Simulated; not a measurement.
All-electron atom: Lr77+ in [Ne] 3s1 3p6 3d8 4f1 (not the ground configuration). All-electron calculation, scalar-relativistic Kohn-Sham, PBE, spin-unpolarised, spherical densities, point nucleus. Program: a radial shooting solver on a logarithmic mesh with Libxc functionals.

Radial electron density D(r) = 4 pi r^2 rho(r):

```
   r/bohr * D(r) (the largest magnitude, 197, reaches the edge; | marks zero)
0.0009808 |          *
 0.001097 |            *
 0.001227 |             *
 0.001384 |               *
 0.001547 |                 *
 0.001745 |                   *
 0.001952 |                      *
   0.0022 |                        *
 0.002461 |                           *
 0.002753 |                             *
 0.003104 |                                *
 0.003472 |                                  *
 0.003914 |                                    *
 0.004378 |                                      *
 0.004936 |                                        *
 0.005521 |                                         *
 0.006176 |                                          *
 0.006963 |                                          *
 0.007788 |                                         *
 0.008781 |                                        *
 0.009822 |                                       *
  0.01107 |                                      *
  0.01239 |                                    *
  0.01385 |                                    *
  0.01562 |                                    *
  0.01747 |                                     *
   0.0197 |                                       *
  0.02204 |                                          *
  0.02484 |                                              *
  0.02779 |                                                  *
  0.03108 |                                                     *
  0.03505 |                                                      *
   0.0392 |                                                     *
   0.0442 |                                                  *
  0.04943 |                                              *
  0.05574 |                                         *
  0.06234 |                                      *
  0.06973 |                                    *
  0.07862 |                                     *
  0.08794 |                                       *
  0.09915 |                                        *
   0.1109 |                                        *
    0.125 |                                    *
   0.1399 |                              *
   0.1564 |                       *
   0.1764 |               *
   0.1973 |         *
   0.2224 |    *
   0.2488 |  *
   0.2805 |*
   0.3138 |*
   0.3509 *
   0.3957 *
   0.4426 *
    0.499 *
   0.5582 *
   0.6293 *
   0.7039 *
```

D(r) has 3 maxima, at r = 0.00669, 0.0356, 0.103 bohr, and minima at 0.0148, 0.0714 bohr, inside which lie 1.84, 11.09 electrons.

Cost: the run behind this took 0.07 s (wall time) on one thread (processor not recorded).
